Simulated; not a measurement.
Reactions of CH$_{6}$AlFGeO, SMILES `C[O][GeH]([F])[AlH2]`.

Program: an electronic-structure code. Geometries: PBE0-D4/def2-TZVP. ΔE: electronic, gas phase. CCSD(T)/CBS is the MP2 limit (def2-TZVPP, def2-QZVPP) plus CCSD(T) − MP2 in def2-TZVPP, frozen cores. This one scheme is used for every species, atoms too. Functionals use def2-TZVPP. No spin–orbit coupling; open shells (•) take unrestricted orbitals. Spin–orbit coupling would lower the free atoms: a little for Al, C, F, O; clearly for Ge. Bonds to Ge, Se are less sure, by a few kJ/mol each and by 10 to 20 or more in all where they break to atoms, as the def2 sets lack core-valence functions. Scalar relativity is left out up to krypton. One conformer a species, not always the lowest.

```json
{"reaction": "`C[O][GeH]([F])[AlH2]` + `CCBNC` → `CC[BH][AlH2]` + `C[NH][GeH]([F])[O]C`", "ωB97X-V (kcal/mol)": "43.2", "B2PLYP (kcal/mol)": "45.3"}
{"reaction": "`C[O][GeH]([F])[AlH2]` + `BC(=C)SC` → `C[O][GeH]([F])[S]C` + `B[C](=C)[AlH2]`", "ωB97X-V (kcal/mol)": "-14.9", "B2PLYP (kcal/mol)": "-14.7"}
{"reaction": "`C[O][GeH]([F])[AlH2]` + HCl → `C[O][GeH]([F])[Cl]` + `[AlH3]`", "ωB97X-V (kcal/mol)": "-12.3", "B2PLYP (kcal/mol)": "-11.9"}
{"reaction": "`C[O][GeH]([F])[AlH2]` + H₂Se → `C[O][GeH]([F])[SeH]` + `[AlH3]`", "ωB97X-V (kcal/mol)": "-8.9", "B2PLYP (kcal/mol)": "-8.7"}
{"reaction": "`C[O][GeH]([F])[AlH2]` + `C=CCl` → `[F][GeH2][AlH2]` + `C=C(Cl)OC`", "ωB97X-V (kcal/mol)": "21.9", "B2PLYP (kcal/mol)": "23.3"}
{"reaction": "`C[O][GeH]([F])[AlH2]` + `[SiH3]N[SiH2]Cl` → `C[O][GeH2][AlH2]` + `F[SiH2]N[SiH2]Cl`", "ωB97X-V (kcal/mol)": "-15.6", "B2PLYP (kcal/mol)": "-16.2"}
{"reaction": "`C[O][GeH]([F])[AlH2]` + CH₃NH₂ → `C[NH][GeH]([F])[O]C` + `[AlH3]`", "ωB97X-V (kcal/mol)": "-0.3", "B2PLYP (kcal/mol)": "0.5"}
{"reaction": "`C[O][GeH]([F])[AlH2]` → Al• + C• + F• + Ge• + 6 H• + O•", "ωB97X-V (kcal/mol)": "856.6", "B2PLYP (kcal/mol)": "840.6"}
{"reaction": "`C[O][GeH]([F])[AlH2]` + H₂ → `[F][GeH2][AlH2]` + CH₃OH", "ωB97X-V (kcal/mol)": "6.9", "B2PLYP (kcal/mol)": "6.8"}
{"reaction": "`C[O][GeH]([F])[AlH2]` + SiH₄ → `[F][GeH]([AlH2])[SiH3]` + CH₃OH", "ωB97X-V (kcal/mol)": "8.3", "B2PLYP (kcal/mol)": "8.7"}
```

Problem. Give the CCSD(T)/CBS values in the same order. (Best estimate.)

Solution. Computed: 43.5, -15.1, -11.1, -8.8, 23.7, -17.5, -0.2, 855.1, 7.1, 7.1 kcal/mol.

Largest T1 diagnostic: 0.018, for Al•.

Wall times of runs on species here (2 to 15 atoms): PBE0-D4/def2-TZVPP single point (23 runs), 0.05 to 6.5 s each on 2 to 4 threads, plus one NVIDIA H100 GPU for 2 of the runs; CCSD(T)/def2-QZVPP single point (7 runs), 0.15 to 87 s each on 2 to 4 threads; PBE0-D4/def2-TZVP relaxation (22 runs), 0.15 s to 2.3 min each on 2 to 4 threads, plus one NVIDIA H100 GPU for 3 of the runs; CCSD(T)/def2-TZVPP single point (23 runs), 0.1 s to 14 min each on 2 to 4 threads, plus one NVIDIA H100 GPU for 3 of the runs. They ran on various AMD EPYC, Arm Neoverse and Intel Xeon processors (where recorded). Some hosts and some GPUs were shared, and the program was a development build.
